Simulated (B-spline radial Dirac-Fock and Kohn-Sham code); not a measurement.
## Internal conversion coefficients of Hs at 40.3 keV

Z = 108 (hassium), transition energy 40.3 keV. These are calculated numbers from a radial B-spline solver; the model is a Dirac-Hartree-Slater potential of the neutral atom with a Latter tail (no hole, which puts coefficients of high multipoles low close above an edge), finite nucleus with surface currents. The K shell is not open to conversion at this energy. Subshells that would emit electrons below 1 keV are left out.

```csv
subshell,electron energy (keV),E4,M1,M3,M4,M5
L1,5.45,2070,236,107000,476000,1.14e+06
L2,6.35,571000,38.4,2500,7860,19200
L3,15.26,667000,0.635,933000,3.51e+07,5.95e+08
M1,31.03,13800,58.8,67500,1.17e+06,1.85e+07
M2,31.48,878000,10.8,3730,59400,912000
M3,33.62,419000,0.178,347000,2.01e+07,6.90e+08
M4,34.34,892000,0.0250,4460,261000,1.03e+07
M5,34.72,930000,0.0114,8570,4.84e+06,5.14e+08
N1,37.70,6920,17.1,23600,494000,9.63e+06
N2,37.92,341000,3.16,1440,28000,537000
N3,38.52,146000,0.0521,109000,6.91e+06,2.70e+08
N4,38.87,331000,0.00811,1660,107000,4.72e+06
N5,38.97,344000,0.00364,3070,1.79e+06,2.06e+08
N6,39.43,875,0.000181,13.2,4890,607000
N7,39.46,3310,0.000136,0.287,3970,4.19e+06
total,,5.91e+06,373,1.66e+06,7.45e+07,2.49e+09
```

Q: For a pure M1 transition, what fraction of decays emits a photon?

A: 1/(1 + α) = 0.00268 with the total α = 373; the total includes the outer subshells that are not listed.
